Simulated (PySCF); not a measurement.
**How methods differ on the ionisation energy of Db⁹⁹⁺**

Db⁹⁹⁺ [He] 2s2 2p2 (3P) → Db¹⁰⁰⁺ [He] 2s2 2p1 (2P), as a difference of total energies. All numbers are calculated (PySCF 2.14, scalar relativity by spin-free X2C-1e, in an uncontracted even-tempered set (17 s from 99 bohr⁻², ratio 2.2; 13 p from 130 bohr⁻², ratio 2.2; 5 d from 470 bohr⁻², ratio 2.4; 5 f from 700 bohr⁻², ratio 2.4; 4 g from 1100 bohr⁻², ratio 2.4)). Correlated levels: nothing frozen; virtual orbitals above 40 to 60 times the deepest correlated orbital energy dropped. The calculations carry no spin-orbit coupling.

```tsv
method	ionisation energy (eV)
UHF	38120.3
LDA	38106.3
PBE	38117.4
PBE0	38118.4
r2SCAN	38127.9
r2SCANh	38127.2
M06-2X	38116.7
MP2 (all electrons)	38121.1
SCS-MP2 (all electrons)	38120.8
```

Spin-orbit coupling is strong in these open shells (close to jj coupling). The scalar numbers leave it out and a first-order estimate fails, so it can dominate the gap to the real levels.

For this ion Breit and QED terms and the two-electron picture change, all absent here, outweigh the differences among the correlated methods.

For comparison: 43800 ± 500 eV (theoretical estimate listed by NIST; NIST Atomic Spectra Database, ionization energies).
